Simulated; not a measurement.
Reactions of CH6BFSSi (`B[Si](C)(F)S`).

Computed with an electronic-structure code on PBE0-D4/def2-TZVP structures; ΔE is electronic, products minus reactants. CCSD(T)/CBS adds triple-zeta CCSD(T) − MP2 to the extrapolated MP2 energy (def2 sets, frozen cores). This one scheme is used for every species. def2 core potentials past Kr. For Sn outer-core shells are correlated without core-valence functions, which leaves a few kJ/mol of doubt a bond. One conformer a species, not always the lowest. Close contacts that the SMILES don't draw, and that count in the energies: S···B 2.10 Å in `B[Si](C)(F)S`; S···B 2.08 Å in `B[SiH](F)S`.

```tsv
reaction	CCSD/CBS(def2) (kcal/mol)
`B[Si](C)(F)S` → `C[SiH](F)BS`	-8.9
`B[Si](C)(F)S` + `BC(=C)S` → `BC(B)=C` + `C[Si](F)(S)S`	-34.5
`B[Si](C)(F)S` + H₂S → `C[Si](F)(S)S` + BH₃	-20.5
`B[Si](C)(F)S` + CH₄ → `C[Si](C)(F)S` + BH₃	-5.1
`B[Si](C)(F)S` + H₂ → `B[SiH](C)S` + H–F	28.7
`B[Si](C)(F)S` + `[SH][Sn][SH]` → `C[S][Sn][SH]` + `B[SiH](F)S`	16.1
`B[Si](C)(F)S` → `BCS[SiH2]F`	8.8
`B[Si](C)(F)S` → `BSC(F)[SiH3]`	58.7
`B[Si](C)(F)S` + `CC1C=N1` → `C[Si](C)(F)S` + `BC1C=N1`	-19.8
`B[Si](C)(F)S` + `[CH3][Al]([OH])[SiH3]` → `B[Si](C)(F)[SiH3]` + `[CH3][Al]([OH])[SH]`	-10.0
```

Problem. Give the CCSD(T)/CBS values in the same order. (Best estimate.)

Solution. The calculation gave: -7.4, -31.9, -18.7, -2.7, 31.3, 15.6, 10.8, 59.4, -18.3, -7.7 kcal/mol.

Largest T1 diagnostic: 0.016, for `[SH][Sn][SH]`.

Wall times of runs on species here (2 to 13 atoms): PBE0-D4/def2-TZVP relaxation (22 runs), 0.15 s to 2.1 min each on 2 to 4 threads, plus one NVIDIA H100 GPU for one of the runs; PBE0-D4/def2-TZVP vibrational analysis (17 runs), 0.15 s to 5.8 min each on 2 to 4 threads. They ran on various AMD EPYC, Arm Neoverse and Intel Xeon processors (where recorded). Some hosts and some GPUs were shared with other jobs. The program was a development build.
